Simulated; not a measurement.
Results of a calculation; reference values are marked as such.
Species: Es3+. Configuration: [Rn] 5f10.

Code: a radial shooting solver on a logarithmic mesh with Libxc functionals. Model: scalar-relativistic Kohn-Sham, LDA (Slater exchange, VWN5 correlation), spin-polarised, spherical densities, point nucleus; open shells are filled with parallel spins first (spin-orbit coupling, left out, can overturn this in heavy ions).

Energy parts (eV):
part                       energy
total                  -920100.21
kinetic                1123698.24
electron-nucleus      -2365463.38
Hartree                 335909.95
exchange-correlation    -14245.02

Orbitals (lengths in bohr, moments of r in powers of bohr; <r^-3> diverges for s and p1/2; r(max) is where P^2 peaks):
| orbital | occ. | eigenvalue (eV) | r(max) | <r^-3> |
|---|---|---|---|---|
| 1s up | 1 | -139304.7 | 0.007041 | - |
| 1s down | 1 | -139304.7 | 0.007041 | - |
| 2s up | 1 | -26831.51 | 0.04290 | - |
| 2s down | 1 | -26831.47 | 0.04290 | - |
| 2p up | 3 | -21626.88 | 0.03758 | 65370 |
| 2p down | 3 | -21626.85 | 0.03758 | 65370 |
| 3s up | 1 | -6951.394 | 0.1221 | - |
| 3s down | 1 | -6950.844 | 0.1221 | - |
| 3p up | 3 | -5532.983 | 0.1270 | 16330 |
| 3p down | 3 | -5532.405 | 0.1270 | 16330 |
| 3d up | 5 | -4449.248 | 0.1042 | 1685 |
| 3d down | 5 | -4448.775 | 0.1042 | 1685 |
| 4s up | 1 | -1865.586 | 0.2710 | - |
| 4s down | 1 | -1865.178 | 0.2710 | - |
| 4p up | 3 | -1404.294 | 0.2937 | 4464 |
| 4p down | 3 | -1403.916 | 0.2938 | 4464 |
| 4d up | 5 | -991.9208 | 0.2962 | 425.9 |
| 4d down | 5 | -991.5036 | 0.2962 | 425.9 |
| 4f up | 7 | -571.9509 | 0.2533 | 97.99 |
| 4f down | 7 | -571.3724 | 0.2534 | 98.00 |
| 5s up | 1 | -451.3275 | 0.5522 | - |
| 5s down | 1 | -449.6198 | 0.5518 | - |
| 5p up | 3 | -303.6225 | 0.6187 | 1149 |
| 5p down | 3 | -301.5236 | 0.6181 | 1154 |
| 5d up | 5 | -162.9877 | 0.6907 | 91.87 |
| 5d down | 5 | -160.6176 | 0.6897 | 92.26 |
| 5f up | 7 | -35.1301 | 0.8422 | 11.26 |
| 5f down | 3 | -32.8839 | 0.8421 | 11.09 |
| 6s up | 1 | -88.4562 | 1.154 | - |
| 6s down | 1 | -86.4384 | 1.156 | - |
| 6p up | 3 | -53.2376 | 1.396 | 185.0 |
| 6p down | 3 | -51.7975 | 1.405 | 179.3 |
| 6d up | 0 | -24.0124 | 1.946 | 7.973 |
| 6d down | 0 | -23.3640 | 1.977 | 7.485 |
| 7s up | 0 | -24.5300 | 2.678 | - |
| 7s down | 0 | -24.1775 | 2.704 | - |

The highest occupied level is 5f down at -32.884 eV. Summed over all electrons, <r^2> = 48.65 bohr^2, which gives a Langevin (diamagnetic) susceptibility term of -38.5 x 10^-6 cm^3/mol. The density falls to 0.001 e/bohr^3 at r = 3.33 bohr.

The calculation behind this took 0.51 s on one thread (processor not recorded).
